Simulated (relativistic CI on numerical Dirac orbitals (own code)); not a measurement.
**Line list: Electric-dipole lines, Pa⁵⁰⁺**

Method of calculation: Dirac-Coulomb-Breit CI, orbitals from a KLI potential per configuration, model QED (radiative potential, 1s self-energy scaled to tabulated hydrogen-like ionisation energies), unscaled Slater integrals (own radial code, finite nucleus).

CI space (outside the closed core [Ar] 3d10): 4s²4p⁶4d⁵, 4s²4p⁶4d⁴4f, 4s²4p⁵4d⁶, 4s²4p⁵4d⁵4f, 4s4p⁶4d⁶, 4s4p⁶4d⁵4f, 4s²4p⁶4d⁴5s, 4s²4p⁶4d³4f5s, 4s²4p⁶4d⁴5p, 4s²4p⁶4d⁴5d, 4s²4p⁵4d⁵5s, 4p⁶4d⁶4f, 4s²4p⁶4d⁴5f, 4s4p⁶4d⁴4f5s, 4s²4p⁶4d³5s5p, 4s²4p⁶4d⁴5g, 4s²4p⁶4d⁴6s, 4p⁶4d⁷, 4p⁵4d⁸, 4p⁵4d⁷4f, 4s²4p⁶4d³5s², 4s²4p⁶4d²4f5s², 4s²4p⁵4d³4f5s², 4s4p⁶4d³4f5s². Double excitations out of closed p, d and f shells are left out; levels of such configurations are missing from the list, as are those of other unlisted configurations, and high levels can miss mixing partners. These lack a partner that the ground configuration has and come out too high: 4s²4p⁵4d⁵5s.

```csv
λ vac (Å),Lower,Upper,A (s⁻¹),log gf,S velocity/length
33.080,4s²4p⁶4d⁵ ⁶S5/2 [2],4s²4p⁶4d⁴4f ⁴D°7/2 [285],1.76e+12,0.36,0.86
33.142,4s²4p⁶4d⁵ ²D5/2 [1],4s²4p⁶4d⁴4f ²D°5/2 [138],6.09e+12,0.78,0.80
33.244,4s²4p⁶4d⁵ ⁴G7/2 [3],4s²4p⁶4d⁴4f ²F°7/2 [300],2.14e+12,0.45,0.82
33.254,4s²4p⁶4d⁵ ²H11/2 [4],4s²4p⁶4d⁴4f ⁴G°11/2 [303],1.41e+12,0.45,0.83
33.291,4s²4p⁶4d⁵ ⁶S5/2 [2],4s²4p⁶4d⁴4f ⁴P°3/2 [276],4.34e+12,0.46,0.80
33.294,4s²4p⁶4d⁵ ²D5/2 [1],4s²4p⁶4d⁴4f ²P°3/2 [133],6.10e+12,0.61,0.80
33.422,4s²4p⁶4d⁵ ⁶S5/2 [2],4s²4p⁶4d⁴4f ²F°5/2 [273],3.27e+12,0.52,0.81
33.424,4s²4p⁶4d⁵ ²F7/2 [8],4s²4p⁶4d⁴4f ²G°9/2 [318],3.29e+12,0.74,0.85
33.437,4s²4p⁶4d⁵ ²D5/2 [7],4s²4p⁶4d⁴4f ²D°5/2 [311],3.42e+12,0.54,0.80
33.452,4s²4p⁶4d⁵ ⁴G7/2 [3],4s²4p⁶4d⁴4f ⁴F°5/2 [293],3.54e+12,0.55,0.80
33.452,4s²4p⁶4d⁵ ²G9/2 [6],4s²4p⁶4d⁴4f ²G°9/2 [305],2.36e+12,0.60,0.80
33.460,4s²4p⁶4d⁵ ²D5/2 [1],4s²4p⁶4d⁴4f ²F°7/2 [129],5.44e+12,0.86,0.83
33.461,4s²4p⁶4d⁵ ²D3/2 [10],4s²4p⁶4d⁴4f ²F°5/2 [345],5.08e+12,0.71,0.82
33.519,4s²4p⁶4d⁵ ²G9/2 [6],4s²4p⁶4d⁴4f ⁴G°11/2 [303],2.23e+12,0.65,0.87
33.545,4s²4p⁶4d⁵ ²F7/2 [8],4s²4p⁶4d⁴4f ²G°7/2 [314],2.55e+12,0.54,0.80
33.584,4s²4p⁶4d⁵ ²H11/2 [4],4s²4p⁶4d⁴4f ²I°13/2 [289],5.22e+12,1.09,0.90
33.613,4s²4p⁶4d⁵ ⁴D3/2 [5],4s²4p⁶4d⁴4f ⁴F°5/2 [288],3.12e+12,0.50,0.83
33.760,4s²4p⁶4d⁵ ²H11/2 [4],4s²4p⁶4d⁴4f ²H°11/2 [283],3.45e+12,0.85,0.79
33.925,4s²4p⁶4d⁵ ⁴G7/2 [3],4s²4p⁶4d⁴4f ²G°9/2 [275],1.69e+12,0.46,0.85
34.034,4s²4p⁶4d⁵ ²G9/2 [6],4s²4p⁶4d⁴4f ²H°11/2 [283],1.29e+12,0.43,0.86
```

Terms are leading LS components. Brackets give the number of a level in order of energy, since labels repeat. The list gives strong lines, with weight on those to low levels, among the lowest 400 of 10805 levels, so that lines to higher ones, which can be the strongest, are missing. Levels whose partners in the same complex of configurations lie outside the list can be far off, and so can their lines. Rates are taken at the computed energies, electric ones in the length gauge. A velocity-to-length ratio far from 1 marks an uncertain rate.

At this charge energies of transitions that change n are usually good to better than 1 %, and those within a shell (Δn = 0) to a few per cent.

LS names give the leading component of a level, which can be under half, so a name can repeat, a term be missing and a line seem to break the LS rules.

The calculation behind this needed 14 s of wall time on one thread of Intel Xeon Platinum 8488C (Sapphire Rapids). The host was shared, so the time is rough.
